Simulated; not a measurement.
Au(CO)(SMe) (C2H3AuOS). Total charge 0; singlet. Geometry PBE-D4/def2-SVP, basis def2-TZVP.

```csv
run,HOMO (eV),LUMO (eV)
A,-8.71,-0.24
B,-8.26,-0.43
C,-7.46,-1.36
D,-6.41,-2.26
E,-5.53,-3.43
F,-8.52,0.83
```

In the def2 sets Au takes a core potential; there is no spin–orbit coupling. LC-ωPBE has ω = 0.4 bohr⁻¹.

Q: The runs used CAM-B3LYP, HF, LC-ωPBE, LDA (SPW92), r2SCAN0, ωB97M-V. Estimate which is which.

A: A LC-ωPBE (range-separated); B ωB97M-V (range-separated); C CAM-B3LYP (range-separated); D r2SCAN0 (25 % exact exchange); E LDA (SPW92) (0 % exact exchange); F HF (100 % exact exchange). Exact exchange lowers occupied and raises empty levels; among semilocal functionals meta-GGAs tend to open the gap a little, and such runs are hard to tell apart. The gap grows from 2.10 eV (LDA (SPW92)) to 9.35 eV (HF).

Cost: 6 timed runs behind this (inputs of 8 atoms) took 1.9 to 17 s of wall time each (median 4.9 s), on 2 threads of AMD EPYC 7R43. The hosts were shared with other jobs. The program was a development build.
